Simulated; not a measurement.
Consider the ligand exchange at a B–C bond: `CCB(O)O` + `O=C/C=C\O` → `O[B-]1(O)OC=CC=[O+]1` + `CC`.

Computed with an electronic-structure code on PBE0-D4/def2-TZVP structures; ΔE is electronic, products minus reactants. CCSD(T)/CBS adds triple-zeta CCSD(T) − MP2 to the extrapolated MP2 energy (def2 sets, frozen cores). This one scheme is used for every species. DFT in def2-TZVPP. Each species was taken in one conformer, which may not be the lowest.

`CCB(O)O`:

Cartesian coordinates in Å:
```
C 1.020 0.393 -1.071
C 0.079 -0.642 -0.468
B -0.720 -0.181 0.809
O -0.599 1.059 1.377
O -1.586 -1.057 1.394
H 1.542 0.009 -1.951
H 0.482 1.291 -1.390
H 1.791 0.704 -0.358
H 0.634 -1.550 -0.204
H -0.650 -0.975 -1.216
H 0.025 1.623 0.915
H -2.018 -0.674 2.163
```

`O=C/C=C\O`:

Cartesian coordinates in Å:
```
O -0.978 -0.004 -1.464
C -1.211 -0.126 -0.257
C -0.195 -0.082 0.745
C 1.096 0.105 0.357
O 1.461 0.246 -0.889
H -2.253 -0.278 0.072
H -0.444 -0.194 1.791
H 1.918 0.149 1.068
H 0.606 0.185 -1.423
```

`O[B-]1(O)OC=CC=[O+]1`:

Cartesian coordinates in Å:
```
O 0.640 0.748 -1.770
B 0.133 -0.338 -1.027
O -0.091 -1.578 -1.645
O 1.079 -0.655 0.152
C 0.907 -0.174 1.311
C -0.217 0.535 1.699
C -1.245 0.640 0.777
O -1.177 0.211 -0.412
H 1.319 0.462 -2.382
H -0.534 -1.473 -2.487
H 1.709 -0.377 2.022
H -0.323 0.913 2.704
H -2.201 1.086 1.058
```

`CC`:

```xyz
8

C     0.335   -0.253   -0.632
C    -0.335    0.253    0.632
H    -0.241   -1.058   -1.095
H     0.442    0.542   -1.374
H     1.335   -0.644   -0.425
H     0.241    1.058    1.095
H    -0.442   -0.542    1.374
H    -1.335    0.644    0.425
```

CCSD(T)/CBS gives -85.5 kJ/mol.

Problem. Another level gave -89.6 kJ/mol. Which?
A. PBE-D4/def2-TZVPP
B. HF/def2-TZVPP
C. PBE0-D4/def2-TZVPP
D. CCSD(T)/def2-TZVPP

Solution. D. CCSD(T)/def2-TZVPP -89.6, PBE-D4 -75.5, HF/def2-TZVPP -100.0, PBE0-D4 -84.7 kJ/mol.

Largest T1 diagnostic among the species: 0.018.

From PBE to PBE0 (25 % exact exchange), in def2-TZVPP and without D4, ΔE moves by −9.7 kJ/mol. In def2-TZVPP, CCSD(T) changes the Hartree–Fock value by +10.4 kJ/mol (the triples alone add +0.9 kJ/mol) and MP2 changes it by +11.0 kJ/mol.

CCSD(T)/CBS has its own doubt, a few kJ/mol and more with outer-core shells, so smaller differences from it don't rank the levels.

Wall times of runs on species here (8 to 13 atoms): PBE-D4/def2-TZVPP single point (4 runs), 0.75 to 4.8 s each on 2 to 4 threads, plus one NVIDIA H100 GPU for one of the runs; PBE0-D4/def2-TZVPP single point (4 runs), 0.65 to 6.5 s each on 2 to 4 threads, plus one NVIDIA H100 GPU for one of the runs; CCSD(T)/def2-TZVPP single point (4 runs), 6 s to 2.9 min each on 2 to 4 threads, plus one NVIDIA H100 GPU for one of the runs; PBE0-D4/def2-TZVP vibrational analysis (3 runs), 20 s to 4.5 min each on 2 to 4 threads. They ran on AMD EPYC 7R13 or Intel Xeon at 2.5 GHz (where recorded). Some hosts and some GPUs were shared, and the program was a development build.
